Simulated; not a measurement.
Results of a calculation; reference values are marked as such.
U2+, 90 electrons, occupied as [Rn] 5f4. Code: a radial shooting solver on a logarithmic mesh with Libxc functionals. Model: Dirac Kohn-Sham, BLYP, spin-unpolarised, spherical densities, point nucleus; open shells fill j = l - 1/2 first.

Normalised radial functions P(r) = r R(r) (large component), r in bohr:

```
   r/bohr * 5p3/2, o 5d5/2, + 6s1/2 (the largest magnitude, 1.33, reaches the edge; | marks zero, & curves that meet)
 0.002074                             & +
 0.003221                             & +
 0.005041                             o* +
 0.007828                             o &
  0.01225                             o+  *
  0.01902                            +|o    *
  0.02978                         +   |  o    *
  0.04623                          +  |     &
  0.07236                         *   | +      o
   0.1124                  *          |    +  o
   0.1759                          o+ *
   0.2731               o      +      |               *
   0.4274                           *o|      +
   0.6636  *                          |       +             o
    1.039           *  +              |                    o
    1.613           +              *  |      o
    2.524                       +     *o
    3.919                            +&
    6.134                             &
```

5p3/2: eigenvalue -201.09 eV, 3 radial nodes at r = 0.0625, 0.177, 0.417 bohr, <r> = 0.775 bohr, 90 % of the charge inside 1.10 bohr. 5d5/2: eigenvalue -103.59 eV, 2 radial nodes at r = 0.159, 0.433 bohr, <r> = 0.900 bohr, 90 % of the charge inside 1.31 bohr. 6s1/2: eigenvalue -57.494 eV, 5 radial nodes at r = 0.0154, 0.0633, 0.163, 0.359, 0.781 bohr, <r> = 1.49 bohr, 90 % of the charge inside 2.12 bohr.

Timing: the calculation behind this took 0.22 s of wall time on one thread (processor not recorded).
